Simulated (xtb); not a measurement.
CH₄I₂OSi, SMILES [Si](I)(O)(I)C. All values are semi-empirical tight-binding results from xtb (GFN2-xTB unless named), good for trends rather than for accurate numbers. Geometry optimised at GFN2-xTB. This is a generated structure with no PubChem entry under its InChIKey; it may be hypothetical. The values are those of a single conformer.

Optimised geometry:

Bond lengths (Å): C1–Si2 1.885, C1–H6 1.087, C1–H7 1.086, C1–H8 1.086, Si2–O3 1.612, Si2–I4 2.455, Si2–I5 2.476, O3–H9 0.953. Angles (°): Si2–C1–H6 111.4, Si2–C1–H7 111.0, Si2–C1–H8 110.7, H6–C1–H7 107.7, H6–C1–H8 108.0, H7–C1–H8 107.8, C1–Si2–O3 114.9, C1–Si2–I4 111.0, C1–Si2–I5 108.7, O3–Si2–I4 102.9, O3–Si2–I5 108.9, I4–Si2–I5 110.3, Si2–O3–H9 124.8.
Charge 0, spin multiplicity 1.

```json
{
 "orbital_gap": "5.51 eV",
 "zero_point_energy": "32.9 kcal/mol",
 "G − E(el) at 298.15 K (modified RRHO)": "10.0 kcal/mol",
 "static polarisability (D4 model)": "110.4 bohr³",
 "solvation energy, GFN2-xTB/ALPB(water)": "-8.3 kcal/mol",
 "solvation energy, GFN2-xTB/ALPB(thf)": "-12.2 kcal/mol"
}
```

**Question.** Give the atomic charges and the Wiberg bond orders between heavy atoms. (Estimate from the structure and the level; the computed values follow.)

**Answer.** charges (e) C1 -0.19, Si2 0.59, O3 -0.46, I4 -0.17, I5 -0.20, H6 0.04, H7 0.04, H8 0.04, H9 0.31. Bond orders C1–Si2 0.85, Si2–O3 1.21, Si2–I4 1.02, Si2–I5 0.98.
